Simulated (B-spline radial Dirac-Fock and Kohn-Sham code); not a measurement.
# How the binding energies of Pa⁴⁹⁺ add up

System: protactinium as Pa⁴⁹⁺ in the configuration [Kr] 4d6; nuclear rms radius 5.6995 fm (A = 231).

Input of the calculation (task.json; shells as n, l, electrons):

```json
{"items": [{
  "Z": 91,
  "q": 49,
  "cfg": [[1, 0, 2], [2, 0, 2], [2, 1, 6], [3, 0, 2], [3, 1, 6], [3, 2, 10], [4, 0, 2], [4, 1, 6], [4, 2, 6]],
  "A": 231,
  "rrms": 5.6995,
  "do": ["binding"]
}]}
```

Launch: `python xray_run.py task.json out`

Level of theory: Dirac-Fock ΔSCF + Breit + QED; a radial atomic solver. Correlation and solid-state effects are left out. Energies are counted from the vacuum level.

All terms are in eV, carry their sign (relaxation lowers the binding energy) and add up to the binding energy; ⟨r⟩ is the mean radius of the orbital in the initial state.

| subshell | −ε (Koopmans) | relaxation | Gaunt | retardation | QED | binding energy | ⟨r⟩ (bohr) |
| --- | --- | --- | --- | --- | --- | --- | --- |
| K (1s) | 115842.2 | -70.23 | -513.90 | 49.89 | -246.26 | 115061.7 | 0.014 |
| L1 (2s) | 23707.1 | -29.78 | -63.53 | 5.05 | -40.47 | 23578.3 | 0.057 |
| L2 (2p1/2) | 22912.9 | -35.25 | -105.79 | 10.26 | -2.96 | 22779.2 | 0.047 |
| L3 (2p3/2) | 19281.8 | -29.69 | -68.08 | 15.93 | -5.22 | 19194.7 | 0.057 |
| M1 (3s) | 7796.2 | -8.38 | -13.64 | 1.14 | -9.74 | 7765.6 | 0.148 |
| M2 (3p1/2) | 7442.3 | -9.47 | -22.16 | 1.84 | -1.01 | 7411.5 | 0.139 |
| M3 (3p3/2) | 6579.4 | -7.72 | -14.13 | 3.42 | -1.45 | 6559.5 | 0.156 |
| M4 (3d3/2) | 6028.0 | -10.15 | -10.12 | 0.95 | 0.66 | 6009.4 | 0.135 |
| M5 (3d5/2) | 5852.8 | -9.41 | -7.31 | 1.05 | 0.23 | 5837.3 | 0.140 |
| N1 (4s) | 3507.1 | -1.38 | -4.35 | 0.44 | -3.07 | 3498.7 | 0.303 |
| N2 (4p1/2) | 3342.4 | -1.52 | -6.83 | 0.63 | -0.30 | 3334.4 | 0.298 |
| N3 (4p3/2) | 3068.5 | -1.22 | -4.36 | 1.16 | -0.46 | 3063.6 | 0.324 |
| N4,5 (4d) | 2791.5 | -1.33 | -2.46 | 0.41 | 0.11 | 2788.3 | 0.320 |

For the deepest level, K (1s), the Breit terms make up -0.403 % of the binding energy, QED -0.214 % and orbital relaxation -0.061 %.

Going to the tabulated ground configuration of the next ion removes an electron from N4,5 (4d), computed at 2788.3 eV. NIST lists 2766 ± 4 eV as the ionisation energy of this species (theoretical), -22.28 eV from the computed value. Where a p, d or f shell is open in either ion the computed value averages over both j values and all terms, while the table refers to the lowest levels; that difference holds spin-orbit splitting (largest in heavy or highly charged ions), term energies where several electrons share open shells, and correlation, and it can reach 10 % or more.
